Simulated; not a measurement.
A set of 12 reactions (hydrolysis), with CCSD(T)/CBS values in kJ/mol:

```tsv
reaction	ΔE
`CC#CC#CC1CC1` + H₂O → `CC#CO` + `C#CC1CC1`	120.4
`C=CCCC(=O)OCC` + H₂O → `C=CCCO` + `CCOC=O`	78.8
`CCCCSCCCC` + H₂O → `CCCO` + `CCCCSC`	52.2
`C[CH](C)[Ge][F]` + H₂O → `[OH][Ge][F]` + `CCC`	-126.4
`[GeH3][CH]1BOB1` + H₂O → `[OH][GeH3]` + `B1CBO1`	-3.5
`O[SiH](F)[SiH2][SiH3]` + H₂O → `O[SiH](O)F` + `[SiH3][SiH3]`	-126.0
`CC(=O)CC=O` + H₂O → `CC(=O)O` + `CC=O`	-46.9
`C=C(C)B(C)F` + H₂O → `CB(O)F` + `C=CC`	-125.4
`CB(O)CN` + H₂O → `CB(O)O` + CH₃NH₂	-122.0
`N[SiH2]C#C[SiH](N)O` + H₂O → `N[SiH](O)O` + `C#C[SiH2]N`	-68.8
`C#C[Si](Cl)(Cl)Cl` + H₂O → `O[Si](Cl)(Cl)Cl` + `C#C`	-68.4
`C[CH2][AlH][SH]` + H₂O → `[OH][AlH][SH]` + `CC`	-145.0
```

Computed with an electronic-structure code on PBE0-D4/def2-TZVP structures; ΔE is electronic, products minus reactants. CCSD(T)/CBS adds triple-zeta CCSD(T) − MP2 to the extrapolated MP2 energy (def2 sets, frozen cores). This one scheme is used for every species. Functionals use def2-TZVPP. B3LYP here is the variant with VWN-RPA as its local correlation; programs differ in this. For Ge outer-core shells are correlated without core-valence functions, which leaves a few kJ/mol of doubt a bond. Scalar relativity is left out up to krypton. One conformer a species, not always the lowest.

(1) Give the mean, mean absolute and largest difference (level minus CCSD(T)/CBS, kJ/mol) for: PBE-D4, PBE0-D4, B3LYP-D4, ωB97X-V, PBE, r2SCAN, HF/def2-TZVPP, MP2/def2-TZVPP, SCS-MP2/def2-TZVPP, HF/def2-QZVPP, MP2/def2-QZVPP, HF/CBS(def2), MP2/CBS(def2), CCSD/CBS(def2). (An estimate is asked.)

The largest T1 diagnostic in the set is 0.015, for `CC(=O)CC=O` (customary mark 0.02).

CCSD(T)/CBS is a level of theory with its own doubt, and the functionals carry their triple-zeta basis error, so these figures describe this set and don't rank the functionals.

## Answers

(1) The program gave:
| level | mean | mean absolute | largest |
| --- | --- | --- | --- |
| PBE-D4 | 0.4 | 7.9 | 22.5 |
| PBE0-D4 | -0.9 | 5.2 | 13.6 |
| B3LYP-D4 | -6.5 | 6.7 | -13.1 |
| ωB97X-V | -8.7 | 8.7 | -18.7 |
| PBE | -4.5 | 9.7 | -19.9 |
| r2SCAN | -8.0 | 9.1 | -17.1 |
| HF/def2-TZVPP | -23.3 | 23.3 | -32.0 |
| MP2/def2-TZVPP | -0.4 | 4.1 | 12.2 |
| SCS-MP2/def2-TZVPP | -5.6 | 5.9 | -12.8 |
| HF/def2-QZVPP | -23.4 | 23.4 | -32.8 |
| MP2/def2-QZVPP | 1.6 | 3.9 | 15.0 |
| HF/CBS(def2) | -23.4 | 23.4 | -32.9 |
| MP2/CBS(def2) | 3.1 | 4.4 | 16.9 |
| CCSD/CBS(def2) | -2.8 | 2.8 | -5.7 |

Wall-clock times of runs on species here (3 to 27 atoms): PBE-D4/def2-TZVPP single point (37 runs), 0.25 to 31 s each on 2 to 5 threads, plus one NVIDIA H100 GPU for 5 of the runs; wB97X-V/def2-TZVPP single point (37 runs), 0.5 to 22 s each on 2 to 5 threads, plus one NVIDIA H100 GPU for 5 of the runs; MP2/def2-QZVPP single point (29 runs), 3.6 to 55 s each on 2 to 5 threads, plus one NVIDIA H100 GPU for 5 of the runs; PBE0-D4/def2-TZVP vibrational analysis (30 runs), 0.8 s to 6.4 min each on 2 to 4 threads, plus one NVIDIA H100 GPU for one of the runs. They ran on various AMD EPYC, Arm Neoverse and Intel Xeon processors (where recorded). Some hosts and some GPUs were shared, so the times are rough. The program was a development build.
